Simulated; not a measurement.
CaCl (SMILES [Cl][Ca]), doublet, at a GFN2-xTB geometry (such geometries of metal compounds can be far from the true shape) (the spin is typed, not shown lowest).

The program was given this input:
Input:
```yaml
crystal:
  periodic: [false, false, false]
  atoms:
    - {symbol: Ca, position_ang: [-0.00000000, -0.00000000, -1.08674836]}
    - {symbol: Cl, position_ang: [0.00000000, 0.00000000, 1.27852748]}
basis:
  gaussian:
    orbitals: def2-SVP
hamiltonian:
  xc: {name: wB97M-V}
magnetization: {spin_polarized: true, initial_magnetization: 1}
accuracy: high
```

What does this run give for the number of basis functions, total energy, <S^2>?


| Item | Value |
|---|---|
| number of basis functions | 42 |
| total energy | -1137.5654 Eh |
| <S^2> | 0.750 |
